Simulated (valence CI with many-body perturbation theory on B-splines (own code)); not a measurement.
**Ds6+: electric-dipole lines**

Level of theory: relativistic CI+MBPT: four valence electrons over a frozen Dirac-Fock core [Rn] 5f14, a basis of 7 s, 7 p, 8 d, 6 f, 4 g, 1 h functions for each j, with the one-electron correlation potential Σ1, the two-electron term Σ2, the three-electron term Σ3, Breit, model QED; selected CI, second order for the rest, scaled by the run's own slope (own B-spline code, finite nucleus).

No measured levels were compared; by estimate terms of the open shell hold to 2 to 4 % of their energy, and close levels can change places; different configurations can be misplaced against each other by 1,000 to 8,000 cm⁻¹. The list stops below the first excitations out of the core. The start configuration was taken from a lighter ion of the sequence.

Lines 251 to 300 of 600 in falling wavelength, among levels below 33.466 eV, chosen from the strongest by gf and those to the six lowest levels. Wavelengths and rates use the calculated energies, so an error of 2000 cm⁻¹ moves a line at 622.1 Å by 1.2 % and its rate by three times that or more. Electric multipoles are in the length gauge, E1 and E2 with the static RPA response of the core. Weak lines are less certain than strong ones. Lines between different terms over intervals too small for the method are left out, as are lines whose strength nearly cancels. Where a level lies close to another of its J and parity, the split of strength between their lines is uncertain. The highest levels of a list are the least certain.

Levels are named by their leading jj configuration (3d3/2^4 stands for four electrons in 3d with j = 3/2), which in mixed levels can hold well under half, so a name can repeat and another be missing. Letters in brackets count levels of one name in rising energy.

```
λ vac (Å)                          Upper                       Lower   A (s⁻¹)  log gf  Branch %
    622.1  (6d3/2 6d5/2^2 7p1/2) J=3 [d]   (6d3/2^2 6d5/2^2) J=4 [c]  2.70e+08   -0.96       3.3
    621.1     (6d3/2 6d5/2 7s 7p1/2) J=3     (6d3/2 6d5/2^3) J=2 [b]  2.63e+08   -0.97       5.3
    621.0  (6d3/2^2 6d5/2 7p1/2) J=3 [b]         (6d3/2^3 6d5/2) J=3  4.14e+08   -0.78       7.8
    619.5  (6d3/2^2 6d5/2 7p1/2) J=2 [b]         (6d3/2^3 6d5/2) J=2  2.91e+08   -1.08       5.9
    619.4  (6d3/2 6d5/2^2 7p1/2) J=5 [a]       (6d3/2^2 6d5/2^2) J=5  6.28e+08   -0.40      17.3
    619.4  (6d3/2^2 6d5/2 7p3/2) J=1 [b]  (6d3/2^2 6d5/2 7s) J=1 [a]  6.98e+08   -0.92       6.5
    619.1  (6d3/2 6d5/2^2 7p1/2) J=4 [a]   (6d3/2^2 6d5/2^2) J=3 [a]  9.94e+08   -0.29      28.8
    619.0  (6d3/2^2 6d5/2 7p1/2) J=2 [a]         (6d3/2^3 6d5/2) J=1  1.28e+09   -0.43      49.9
    618.8        (6d5/2^3 7p1/2) J=2 [a]  (6d3/2^2 6d5/2 7s) J=1 [a]  2.90e+08   -1.08       3.9
    618.7  (6d3/2^2 6d5/2 7p3/2) J=4 [a]  (6d3/2^2 6d5/2 7s) J=3 [a]  2.99e+09    0.19      27.1
    618.6     (6d3/2 6d5/2 7s 7p1/2) J=2     (6d3/2 6d5/2^3) J=3 [c]  3.76e+08   -0.97       3.7
    618.3  (6d3/2^2 6d5/2 7p3/2) J=1 [c]     (6d3/2 6d5/2^3) J=2 [b]  5.10e+08   -1.06       5.1
    618.0     (6d3/2 6d5/2 7s 7p1/2) J=3     (6d3/2 6d5/2^3) J=4 [b]  2.27e+08   -1.04       4.6
    617.7  (6d3/2 6d5/2^2 7p1/2) J=2 [b]   (6d3/2^2 6d5/2^2) J=3 [b]  2.87e+08   -1.09       5.4
    617.3     (6d3/2^2 7s 7p1/2) J=2 [b]   (6d3/2^2 6d5/2^2) J=2 [d]  4.42e+08   -0.90       4.4
    617.2            (6d3/2^3 7p3/2) J=3   (6d3/2^2 6d5/2^2) J=2 [c]  3.73e+08   -0.83       2.6
    617.1  (6d3/2^2 6d5/2 7p3/2) J=4 [c]  (6d3/2^2 6d5/2 7s) J=4 [a]  1.64e+09   -0.08       9.3
    616.1  (6d3/2 6d5/2^2 7p1/2) J=1 [c]   (6d3/2^2 6d5/2^2) J=2 [d]  6.01e+08   -0.99       8.4
    615.4  (6d3/2^2 6d5/2 7p3/2) J=2 [d]     (6d3/2 6d5/2^3) J=1 [b]  3.83e+08   -0.96       3.3
    615.3  (6d3/2^2 6d5/2 7p3/2) J=3 [d]  (6d3/2^2 6d5/2 7s) J=4 [a]  4.44e+08   -0.75       3.0
    615.1      (6d3/2 6d5/2^2 7p1/2) J=0       (6d3/2^2 6d5/2^2) J=1  2.41e+09   -0.86      64.2
    613.3  (6d3/2^2 6d5/2 7p3/2) J=3 [a]  (6d3/2^2 6d5/2 7s) J=3 [a]  8.25e+08   -0.49       8.4
    613.3        (6d5/2^3 7p1/2) J=2 [b]     (6d3/2 6d5/2^3) J=2 [b]  5.57e+08   -0.80       8.7
    613.3  (6d3/2^2 6d5/2 7p1/2) J=3 [b]         (6d3/2^3 6d5/2) J=4  1.49e+09   -0.23      28.1
    613.1            (6d3/2^3 7p3/2) J=2            (6d3/2^3 7s) J=1  1.81e+09   -0.29      12.8
    613.1            (6d5/2^3 7p1/2) J=4         (6d3/2 6d5/2^3) J=5  1.13e+09   -0.24      17.6
    613.0  (6d3/2^2 6d5/2 7p3/2) J=3 [c]  (6d3/2^2 6d5/2 7s) J=2 [a]  2.57e+09    0.01      21.5
    612.9  (6d3/2^2 6d5/2 7p3/2) J=3 [b]     (6d3/2 6d5/2^3) J=3 [b]  7.75e+08   -0.51       5.7
    612.4  (6d3/2 6d5/2^2 7p1/2) J=2 [a]       (6d3/2^2 6d5/2^2) J=1  5.89e+08   -0.78      18.6
    612.1            (6d5/2^3 7p1/2) J=5         (6d3/2 6d5/2^3) J=6  2.16e+09    0.13      42.2
    611.9  (6d3/2 6d5/2^2 7p1/2) J=3 [a]   (6d3/2^2 6d5/2^2) J=4 [a]  6.75e+08   -0.58      13.8
    611.8  (6d3/2 6d5/2^2 7p1/2) J=3 [b]   (6d3/2^2 6d5/2^2) J=4 [b]  2.16e+08   -1.07       5.9
    611.0  (6d3/2 6d5/2^2 7p1/2) J=2 [b]   (6d3/2^2 6d5/2^2) J=2 [b]  2.87e+08   -1.10       5.4
    610.9  (6d3/2^2 6d5/2 7p3/2) J=2 [a]  (6d3/2^2 6d5/2 7s) J=3 [a]  4.00e+08   -0.95       2.7
    610.9  (6d3/2^2 6d5/2 7p3/2) J=2 [c]  (6d3/2^2 6d5/2 7s) J=1 [a]  4.66e+08   -0.89       3.7
    610.6            (6d3/2^3 7p3/2) J=2   (6d3/2^2 6d5/2^2) J=2 [c]  8.50e+08   -0.62       6.0
    610.4  (6d3/2 6d5/2^2 7p1/2) J=4 [b]       (6d3/2^2 6d5/2^2) J=5  3.89e+08   -0.71       6.1
    610.1  (6d3/2^2 6d5/2 7p3/2) J=5 [b]  (6d3/2^2 6d5/2 7s) J=4 [a]  1.66e+08   -0.99       0.9
    609.8         (6d3/2^2 7s 7p1/2) J=3            (6d3/2^3 7s) J=2  6.99e+08   -0.56      16.3
    609.7  (6d3/2^2 6d5/2 7p3/2) J=3 [e]     (6d3/2 6d5/2^3) J=4 [b]  2.52e+09   -0.01      22.0
    609.5  (6d3/2 6d5/2^2 7p1/2) J=3 [b]   (6d3/2^2 6d5/2^2) J=3 [b]  6.27e+08   -0.61      17.1
    608.3     (6d3/2 6d5/2 7s 7p1/2) J=4  (6d3/2^2 6d5/2 7s) J=4 [a]  1.77e+09   -0.05      16.6
    607.9  (6d3/2 6d5/2^2 7p1/2) J=3 [a]   (6d3/2^2 6d5/2^2) J=2 [a]  2.05e+09   -0.10      41.9
    607.5  (6d3/2^2 6d5/2 7p1/2) J=4 [b]         (6d3/2^3 6d5/2) J=3  8.53e+08   -0.37      13.1
    607.4            (6d3/2^3 7p1/2) J=1               (6d3/2^4) J=0  3.56e+09   -0.23      74.4
    607.3  (6d3/2^2 6d5/2 7p3/2) J=2 [c]  (6d3/2^2 6d5/2 7s) J=2 [a]  6.93e+08   -0.72       5.5
    606.7        (6d5/2^3 7p1/2) J=2 [b]     (6d3/2 6d5/2^3) J=1 [b]  1.02e+09   -0.55      15.9
    606.6  (6d3/2 6d5/2^2 7p1/2) J=3 [d]   (6d3/2^2 6d5/2^2) J=2 [c]  1.61e+09   -0.21      19.7
    605.8  (6d3/2^2 6d5/2 7p1/2) J=3 [b]         (6d3/2^3 6d5/2) J=2  2.10e+09   -0.09      39.6
    604.8        (6d5/2^3 7p1/2) J=2 [b]     (6d3/2 6d5/2^3) J=3 [c]  8.36e+08   -0.64      13.0
```

Timing: the calculation behind this needed 5.1 min of wall time on one thread of Arm Neoverse V1. The host was shared, so the time is rough.
